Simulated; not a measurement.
Reactions of C₂H₇Sb (`C[CH2][SbH2]`).

Program: an electronic-structure code. Geometries: PBE0-D4/def2-TZVP. ΔE: electronic, gas phase. CBS: MP2 limit from def2 TZ/QZ plus the TZ coupled-cluster correction, frozen cores. This one scheme is used for every species, atoms too. DFT in def2-TZVPP. B3LYP here is the variant with VWN-RPA as its local correlation; programs differ in this. No spin–orbit coupling; open shells (•) take unrestricted orbitals. Elements past krypton have def2 core potentials. For As, Ga, Ge, Mg, Sb outer-core shells are correlated without core-valence functions, so the limit isn't a true one: a few kJ/mol of doubt a bond, and 10 to 20 or more in all where bonds break to atoms. Scalar relativity is left out up to krypton. Each species was taken in one conformer, which may not be the lowest.

```
                                                                           reaction  CCSD(T)/CBS(def2) (kJ/mol)
                          `C[CH2][SbH2]` + `CCCCCCCS` → `S[CH2][SbH2]` + `CCCCCCCC`                           3
                      `C[CH2][SbH2]` + `O[AsH][GeH3]` → `[GeH3][AsH][SbH2]` + `CCO`                         -43
                                `C[CH2][SbH2]` + `O=CCO` → `COCC=O` + `[CH3][SbH2]`                          52
`C[CH2][SbH2]` + `C#[C][GeH2][GaH][NH2]` → `C#[C][GeH2][SbH2]` + `C[CH2][GaH][NH2]`                         -21
                  `C[CH2][SbH2]` + `[SH][Mg][SH]` → `C[CH2][SbH][SH]` + `[MgH][SH]`                          81
                                    `C[CH2][SbH2]` + `[OH]`• → `C[CH2][SbH]`• + H₂O                        -227
                                               `C[CH2][SbH2]` → H• + `C[CH2][SbH]`•                           ?
                `C[CH2][SbH2]` + `N[SiH2][GaH2]` → `CN[SiH2][GaH2]` + `[CH3][SbH2]`                          34
                   `C[CH2][SbH2]` + `[F][AlH][F]` → `C[CH2][Al]([F])[F]` + `[SbH3]`                           ?
                                   `C[CH2][SbH2]` + `CCNN` → `CC[NH][SbH2]` + `CCN`                           ?
```

(1) Fill in the missing values. (An estimate is asked.)

Largest T1 diagnostic: 0.014, for `O=CCO`.

## Answers

(1) The calculation gave: `C[CH2][SbH2]` → H• + `C[CH2][SbH]`•: +303.0 kJ/mol; `C[CH2][SbH2]` + `[F][AlH][F]` → `C[CH2][Al]([F])[F]` + `[SbH3]`: -15.3 kJ/mol; `C[CH2][SbH2]` + `CCNN` → `CC[NH][SbH2]` + `CCN`: -98.3 kJ/mol.

Wall times of runs on species here (2 to 26 atoms): PBE0-D4/def2-TZVPP single point (27 runs), 0.2 to 8.5 s each on 2 to 6 threads, plus one NVIDIA H100 GPU for 3 of the runs; PBE0-D4/def2-TZVP relaxation (27 runs), 0.8 to 54 s each on 2 to 6 threads, plus one NVIDIA H100 GPU for 4 of the runs; CCSD(T)/def2-TZVPP single point (27 runs), 0.3 s to 4.7 min each on 2 to 6 threads, plus one NVIDIA H100 GPU for 4 of the runs; PBE0-D4/def2-TZVP vibrational analysis (22 runs), 0.8 s to 3 min each on 2 to 4 threads, plus one NVIDIA H100 GPU for one of the runs. They ran on various AMD EPYC, Arm Neoverse and Intel Xeon processors (where recorded). Some hosts and some GPUs were shared, so the times are rough. The program was a development build.
